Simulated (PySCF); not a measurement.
**A survey of $^{15}$N NMR shifts**

[PySCF: shielding tensors at PBE0/pcSseg-1 (GIAO); GFN2-xTB structure; no relativistic terms; single conformer; no solvent model; rapidly exchanging positions averaged]

Shieldings were converted by a linear fit to measured shifts: $^{15}$N (scatter 6.3 ppm rms vs CH3NO2, solution or neat liquid). Occasional misses reach two or three times the rms, and more in compound classes unlike the fitted ones.

Question: Give the $^{15}$N shifts of `CC(=O)/C(=C\C#N)C[SiH3]`, `[SiH3]C/C=N\c1ccco1`.

Answer: 
| compound | environment | δ (ppm) |
| --- | --- | --- |
| CC(=O)/C(=C\C#N)C[SiH3] | nitrile nitrogen | -84.6 |
| [SiH3]C/C=N\c1ccco1 | imine nitrogen | -95.6 |

Question: Match the shifts -68.0, -99.4, -120.9, -358.0, -394.6 ppm to `N#C/C=C1\C[SiH2]CCO1`, `N#CC[SiH2]O[C@]12C[C@H]1C2`, `C[Si@@H]1[SiH2]NC[SiH2][Si@H]1P`, `CN1C[Si]([SiH3])([SiH3])[Si@H]1P`, `C=C(CC(C)=O)[SiH2]C#N`.

Answer: -68.0: C=C(CC(C)=O)[SiH2]C#N (nitrile nitrogen); -99.4: N#C/C=C1\C[SiH2]CCO1 (nitrile nitrogen); -120.9: N#CC[SiH2]O[C@]12C[C@H]1C2 (nitrile nitrogen); -358.0: CN1C[Si]([SiH3])([SiH3])[Si@H]1P (nitrogen bonded to 2 C, Si, in a 4-membered ring); -394.6: C[Si@@H]1[SiH2]NC[SiH2][Si@H]1P (nitrogen bonded to C, Si, H, in a 6-membered ring).

Cost: 7 timed runs behind this (PBE0/pcSseg-1 NMR shielding; inputs of 18 to 22 atoms) took 34 to 88 s of wall time each (median 68 s), on one thread of various Arm Neoverse processors. The hosts were shared with other jobs, which can slow a run.
